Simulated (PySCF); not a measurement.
[Cu(H2O)(CN)], neutral singlet in the gas phase. 

Cartesian coordinates (Å):
```xyz
6

Cu    -0.0034     0.0135    -0.0100
O     -0.9704    -1.0854     1.2869
H     -0.7640    -0.8875     2.2209
H     -0.8353    -2.0473     1.1846
C      0.9222     1.0253    -1.2061
N      1.5292     1.6761    -1.9751
```
Charge 0, multiplicity 1.

All levels are single points at this geometry (TPSS-D3(BJ)/def2-SVP); Pople sets use spherical d functions. Orbital energies aren't observables, and empty levels follow the basis.

```csv
level,HOMO (eV),LUMO (eV),gap (eV),dipole (D),"vertical IE, Delta-SCF (eV)"
B3LYP-D3(BJ)/def2-TZVP in PySCF,-7.22,-1.95,5.27,10.45,–
PBE-D3(BJ)/def2-TZVP in PySCF,-5.99,-2.46,3.53,10.17,–
TPSSh-D3(BJ)/def2-TZVP in PySCF,-6.47,-1.90,4.57,10.44,–
B3LYP/LANL2DZ in PySCF,-7.09,-2.02,5.08,10.68,–
SVWN5/6-31G* (LANL2DZ on Cu) in PySCF,-6.07,-2.38,3.68,9.99,9.73
HF/6-31G* (LANL2DZ on Cu) in PySCF,-10.43,0.79,11.22,11.11,–
```
